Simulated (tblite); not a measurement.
Compound: C5H5O3 (doublet state).
Z-matrix (Å and degrees, GFN2-xTB geometry), rows numbered from 1:
```
C 
O   1  1.4140
C   2  1.3379  1  117.41
C   3  1.3436  2  128.26  1  -146.23
O   4  1.3498  3  112.98  2  -173.54
C   5  1.3591  4  110.38  3    -5.88
O   6  1.1932  5  123.58  4  -178.68
C   6  1.5215  5  107.77  4    -1.87
H   1  1.0882  2  105.77  3   175.35
H   1  1.0940  2  111.34  3    56.63
H   1  1.0944  2  111.57  3   -65.92
H   8  1.0916  3  111.90  2    53.99
H   8  1.0924  3  114.25  2   -69.68
```

Calculated harmonic vibrations of the isolated species, GFN2-xTB (tblite), most abundant isotopes, no scaling. The method is semi-empirical: single wavenumbers can be off by several per cent or more. One conformer, not necessarily the lowest. Open shells enter through the occupations alone, without spin polarisation, and single modes of such species can be off by tens of per cent.

Harmonic wavenumbers (cm⁻¹): 70.8, 130.0, 181.2, 204.9, 350.7, 400.2, 445.1, 506.3, 542.0, 556.2, 677.9, 852.5, 872.9, 896.4, 1003.2, 1035.2, 1040.1, 1102.7, 1119.1, 1155.7, 1172.5, 1224.5, 1379.1, 1398.2, 1463.6, 1465.4, 1508.0, 1816.1, 2943.2, 2955.3, 2961.1, 2980.9, 3039.2.

A = 5745, B = 1378, C = 1139 MHz; mass 113.024 u (most abundant isotopes); point group C1, symmetry number 1; spin multiplicity 2.

Zero-point energy?

Half the sum of the wavenumbers: 19725 cm⁻¹ = 235.97 kJ/mol.

Entropy at 298.15 K, 1 bar (ideal gas, RRHO, classical rotation)?

Translation 167.82, rotation 117.02, vibration 73.37, spin (R ln 2) 5.76: S = 364.0 J/(mol K).

And Cp and H(298.15 K) − H(0)?

Cp = 120.01 J/(mol K), of which vibrations give 86.75 (their classical limit is 33 R = 274.4); H(298.15 K) − H(0) = 22.22 kJ/mol without the zero-point energy, 12.31 from vibrations.

Blend soft modes into free rotors: weight 1/[1 + (100 cm⁻¹/ν̃)⁴] for the oscillator and the rest for a rotor with moment μB/(μ + B), μ = h/(8π²ν), B = 10⁻⁴⁴ kg m². What vibrational entropy results?

69.90 J/(mol K) in place of 73.37, which changes −T·S at 298.15 K by +1.03 kJ/mol.

Which modes carry the vibrational entropy at 298.15 K?

70.8 cm⁻¹: 17.28; 130.0 cm⁻¹: 12.33; 181.2 cm⁻¹: 9.69; 204.9 cm⁻¹: 8.74; 350.7 cm⁻¹: 4.87; 400.2 cm⁻¹: 4.02 J/(mol K); the other 27 give 16.44 together.

How do the functions run with temperature in this model?

| T (K) | S (J/(mol K)) | Cp (J/(mol K)) | H − H(0) (kJ/mol) | G − H(0) (kJ/mol) | ln q(vib) |
| --- | --- | --- | --- | --- | --- |
| 50 | 236.3 | 44.2 | 1.85 | -9.97 | 0.17 |
| 100 | 271.9 | 59.8 | 4.46 | -22.73 | 0.76 |
| 373.15 | 393.3 | 142.1 | 32.07 | -114.70 | 5.12 |
| 500 | 439.6 | 174.0 | 52.20 | -167.57 | 7.29 |
| 750 | 519.0 | 216.8 | 101.53 | -287.69 | 11.49 |
| 1000 | 585.2 | 243.1 | 159.27 | -425.96 | 15.44 |

q(vib) and H(0) count from the zero-point level.

Hindered rotation and anharmonicity are outside this model. Other conformers, if any are populated, would add a mixing term that is left out. The structure is chiral; the term R ln 2 for an equal mix with its mirror image is left out.

On an Arm Neoverse V1 with one thread (shared host), this took 0.34 s of wall time. The figure is for the frequency step alone.
